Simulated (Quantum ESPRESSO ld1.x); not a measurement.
The numbers below are computed, except where a source is named.
Question: The table gives one normalised radial function P(r) = r R(r) (large component) of Ac3+ in [Hg] 6p5.75 5f0.25 (r in bohr). Code: ld1.x of Quantum ESPRESSO 7.5. Model: Dirac Kohn-Sham, LDA (Slater exchange, Perdew-Zunger correlation), spin-unpolarised, spherical densities, point nucleus; open shells fill j = l - 1/2 first.

r,P
0.00305,0.0000
0.004133,0.0000
0.005647,0.0000
0.007653,0.0000
0.01037,0.0001
0.01417,0.0003
0.0192,0.0009
0.02603,0.0025
0.03556,0.0069
0.04819,0.0175
0.06531,0.0414
0.08922,0.0904
0.1209,0.1707
0.1639,0.2742
0.2239,0.3557
0.3034,0.3287
0.4145,0.1285
0.5618,-0.2057
0.7614,-0.5511
1.04,-0.7658
1.41,-0.7800
1.911,-0.6423
2.61,-0.4244
3.537,-0.2161
4.794,-0.0752
6.549,-0.0148
8.876,-0.0015

Which n and l does it have? It may be an empty orbital.

Answer: n = 5, l = 3: the number of nodes gives n - l - 1 = 1, the rise at small r points to l (for j = l - 1/2 the large component starts as r^gamma with gamma = sqrt(l^2 - (Z/c)^2) = 2.93 and the r^(l+1) term takes over further out; the orbital of l - 1 with the same j starts with the same power, but with a larger coefficient, and does not steepen), and the extent must fit the shell. The curve is that of 5f5/2; the two j differ most near the nucleus, where j = l - 1/2 has the larger amplitude, and in heavy atoms j = l - 1/2 is also the more compact. 5f5/2: eigenvalue -21.087 eV, 1 radial node at r = 0.471 bohr, <r> = 1.69 bohr, 90 % of the charge inside 2.74 bohr.

Run time: the calculation behind this took 2.2 s of wall time on one thread (processor not recorded).
